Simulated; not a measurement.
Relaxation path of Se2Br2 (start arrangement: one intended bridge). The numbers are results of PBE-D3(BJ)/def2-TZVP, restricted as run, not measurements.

```xyz
4

Se    -0.2744     0.0000    -2.0220
Se    -0.2744     0.0000     0.3780
Br    -1.4744     0.0000     2.4660
Br     2.0231     0.0000    -0.8220
```
Charge 0, spin multiplicity 1.

Energy above the end point at the optimiser's evaluations (trial steps that it rejected included):

(evaluation, kcal/mol): (1, 50.37); (2, 34.76); (3, 28.58); (4, 22.19); (5, 18.34); (6, 15.99); (7, 14.98); (8, 13.62); (9, 10.24); (10, 4.72); (11, 1.41); (12, 0.43); (13, 1.55); (14, 0.01); (15, 0.00); (16, 0.00)

Distances along the way (Å):

```csv
evaluation,Se2–Br4
1,2.59
4,2.99
7,3.41
10,3.79
13,3.77
16,3.77
```

Outcome: the atoms rearrange to a network that is a twisted (dihedral 87°) chain Br–Se–Se–Br, SMILES Br[Se][Se]Br; minimum (C2). The run left the plane of its flat start without a push: numerical noise or an electronic solution of lower symmetry broke it.
